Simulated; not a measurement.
# A family of molecules: the HOMO–LUMO gap

Gas-phase molecules, one atom swapped for its congeners: C2H8OSi `CO[SiH2]C`; CH8OSi2 `CO[SiH2][SiH3]`; CH8GeOSi `CO[SiH2][GeH3]`. All are singlets with charge 0.

Shapes, held fixed at every level: PBE0-D4/def2-TZVP. Flexible molecules stand in one conformer, not always the lowest. Programs: an electronic-structure code. Values in eV.

| level | C2H8OSi | CH8OSi2 | CH8GeOSi |
| --- | --- | --- | --- |
| PBE-D4/def2-TZVPP | 6.43 | 5.60 | 5.35 |
| r2SCAN-D4/def2-TZVPP | 7.23 | 6.24 | 5.94 |
| B3LYP-D4/def2-TZVPP | 8.36 | 7.55 | 7.08 |
| PBE0-D4/def2-TZVPP | 8.82 | 7.92 | 7.46 |
| r2SCAN0-D4/def2-TZVPP | 9.34 | 8.27 | 7.82 |
| wB97M-V/def2-TZVPP | 12.77 | 11.74 | 11.32 |

At wB97M-V/def2-TZVPP the HOMO–LUMO gap falls at every step, from 12.77 to 11.32 eV. Every level shows the same order. Relativity is left out for Ge. Orbital gaps aren't excitation energies, and the LUMO depends on the basis.

Time and hardware: 18 timed runs behind this (inputs of 12 atoms) needed 2 to 14 s of wall time each (median 4.4 s), on 4 threads of Arm Neoverse V1 or Arm Neoverse V2 (where recorded). Some hosts were shared, so the times are rough. The program was a development build.
